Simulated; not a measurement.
Cu(acnac)(C2H2) (C₇H₁₀CuNO). The state is a singlet with charge 0. Geometry PBE-D4/def2-SVP.

```
atom   x (Å)   y (Å)   z (Å)
 Cu1  -1.414  -1.186  -0.036
  O2   0.217  -1.209  -1.090
  C3   1.134  -0.319  -0.956
  C4   2.352  -0.498  -1.847
  C5   1.112   0.778  -0.069
  C6   0.071   1.108   0.839
  C7   0.244   2.369   1.663
  N8  -1.041   0.396   0.979
  H9   2.577   0.428  -2.414
 H10   3.250  -0.735  -1.239
 H11   2.173  -1.328  -2.555
 H12   1.985   1.446  -0.085
 H13   1.276   2.452   2.057
 H14  -0.461   2.400   2.517
 H15   0.063   3.267   1.035
 H16  -1.675   0.789   1.681
 C17  -2.502  -2.727  -0.558
 C18  -3.115  -2.074   0.339
 H19  -2.317  -3.513  -1.291
 H20  -3.929  -1.845   1.029
```

The restricted singlet is unstable towards broken spin symmetry in Hartree–Fock (as tested in another run); at HF/STO-3G, PBE-D4/def2-SVP, r2SCAN-D4/def2-TZVP, PBE0-D4/def2-TZVP and others this wasn't settled.

Q: Estimate the orbital energies around the gap (eV) with HF/STO-3G, PBE-D4/def2-SVP, r2SCAN-D4/def2-TZVP, PBE0-D4/def2-TZVP, BHLYP-D4/def2-TZVP.

A: 
```json
{"orbital": "HOMO−13", "HF/STO-3G": "-13.81", "PBE-D4/def2-SVP": "-9.12", "r2SCAN-D4/def2-TZVP": "-9.60", "PBE0-D4/def2-TZVP": "-10.77", "BHLYP-D4/def2-TZVP": "-12.24"}
{"orbital": "HOMO−12", "HF/STO-3G": "-13.73", "PBE-D4/def2-SVP": "-8.86", "r2SCAN-D4/def2-TZVP": "-9.30", "PBE0-D4/def2-TZVP": "-10.49", "BHLYP-D4/def2-TZVP": "-11.94"}
{"orbital": "HOMO−11", "HF/STO-3G": "-12.94", "PBE-D4/def2-SVP": "-8.48", "r2SCAN-D4/def2-TZVP": "-8.91", "PBE0-D4/def2-TZVP": "-10.16", "BHLYP-D4/def2-TZVP": "-11.72"}
{"orbital": "HOMO−10", "HF/STO-3G": "-12.91", "PBE-D4/def2-SVP": "-8.33", "r2SCAN-D4/def2-TZVP": "-8.82", "PBE0-D4/def2-TZVP": "-10.04", "BHLYP-D4/def2-TZVP": "-11.68"}
{"orbital": "HOMO−9", "HF/STO-3G": "-12.17", "PBE-D4/def2-SVP": "-7.89", "r2SCAN-D4/def2-TZVP": "-8.24", "PBE0-D4/def2-TZVP": "-9.59", "BHLYP-D4/def2-TZVP": "-11.23"}
{"orbital": "HOMO−8", "HF/STO-3G": "-11.61", "PBE-D4/def2-SVP": "-7.87", "r2SCAN-D4/def2-TZVP": "-8.22", "PBE0-D4/def2-TZVP": "-9.48", "BHLYP-D4/def2-TZVP": "-11.00"}
{"orbital": "HOMO−7", "HF/STO-3G": "-10.48", "PBE-D4/def2-SVP": "-7.63", "r2SCAN-D4/def2-TZVP": "-8.05", "PBE0-D4/def2-TZVP": "-9.27", "BHLYP-D4/def2-TZVP": "-10.80"}
{"orbital": "HOMO−6", "HF/STO-3G": "-10.05", "PBE-D4/def2-SVP": "-6.88", "r2SCAN-D4/def2-TZVP": "-7.27", "PBE0-D4/def2-TZVP": "-8.59", "BHLYP-D4/def2-TZVP": "-10.30"}
{"orbital": "HOMO−5", "HF/STO-3G": "-9.99", "PBE-D4/def2-SVP": "-6.02", "r2SCAN-D4/def2-TZVP": "-6.34", "PBE0-D4/def2-TZVP": "-8.06", "BHLYP-D4/def2-TZVP": "-9.64"}
{"orbital": "HOMO−4", "HF/STO-3G": "-9.83", "PBE-D4/def2-SVP": "-5.99", "r2SCAN-D4/def2-TZVP": "-6.33", "PBE0-D4/def2-TZVP": "-8.03", "BHLYP-D4/def2-TZVP": "-9.61"}
{"orbital": "HOMO−3", "HF/STO-3G": "-8.00", "PBE-D4/def2-SVP": "-5.87", "r2SCAN-D4/def2-TZVP": "-6.13", "PBE0-D4/def2-TZVP": "-7.78", "BHLYP-D4/def2-TZVP": "-9.42"}
{"orbital": "HOMO−2", "HF/STO-3G": "-7.76", "PBE-D4/def2-SVP": "-5.74", "r2SCAN-D4/def2-TZVP": "-6.04", "PBE0-D4/def2-TZVP": "-7.55", "BHLYP-D4/def2-TZVP": "-8.98"}
{"orbital": "HOMO−1", "HF/STO-3G": "-6.46", "PBE-D4/def2-SVP": "-5.15", "r2SCAN-D4/def2-TZVP": "-5.51", "PBE0-D4/def2-TZVP": "-6.60", "BHLYP-D4/def2-TZVP": "-7.81"}
{"orbital": "HOMO", "HF/STO-3G": "-3.17", "PBE-D4/def2-SVP": "-4.55", "r2SCAN-D4/def2-TZVP": "-4.90", "PBE0-D4/def2-TZVP": "-5.76", "BHLYP-D4/def2-TZVP": "-6.61"}
{"orbital": "LUMO", "HF/STO-3G": "5.25", "PBE-D4/def2-SVP": "-1.30", "r2SCAN-D4/def2-TZVP": "-1.32", "PBE0-D4/def2-TZVP": "-0.53", "BHLYP-D4/def2-TZVP": "0.55"}
{"orbital": "LUMO+1", "HF/STO-3G": "6.56", "PBE-D4/def2-SVP": "-1.25", "r2SCAN-D4/def2-TZVP": "-1.30", "PBE0-D4/def2-TZVP": "-0.49", "BHLYP-D4/def2-TZVP": "0.60"}
{"orbital": "LUMO+2", "HF/STO-3G": "8.90", "PBE-D4/def2-SVP": "-0.55", "r2SCAN-D4/def2-TZVP": "-0.49", "PBE0-D4/def2-TZVP": "0.25", "BHLYP-D4/def2-TZVP": "1.11"}
{"orbital": "LUMO+3", "HF/STO-3G": "10.43", "PBE-D4/def2-SVP": "0.26", "r2SCAN-D4/def2-TZVP": "0.54", "PBE0-D4/def2-TZVP": "0.63", "BHLYP-D4/def2-TZVP": "1.33"}
{"orbital": "LUMO+4", "HF/STO-3G": "11.95", "PBE-D4/def2-SVP": "1.04", "r2SCAN-D4/def2-TZVP": "1.12", "PBE0-D4/def2-TZVP": "1.67", "BHLYP-D4/def2-TZVP": "2.23"}
{"orbital": "LUMO+5", "HF/STO-3G": "14.11", "PBE-D4/def2-SVP": "1.42", "r2SCAN-D4/def2-TZVP": "1.64", "PBE0-D4/def2-TZVP": "1.82", "BHLYP-D4/def2-TZVP": "2.38"}
```

Timing: 5 timed runs behind this (inputs of 20 atoms) took 1.1 to 25 s of wall time each (median 15 s), on 4 threads of Arm Neoverse V1. For example: PBE-D4/def2-SVP single point, 3.9 s; r2SCAN-D4/def2-TZVP single point, 15 s; BHLYP-D4/def2-TZVP single point, 19 s; PBE0-D4/def2-TZVP single point, 25 s. Launch command: `dft run in.yaml --threads 4 --pin off --events-out ev --progress --plain --max-ram 6963MiB`. Each time covers all that its run computed. The hosts were shared with other jobs. The program was a development build.
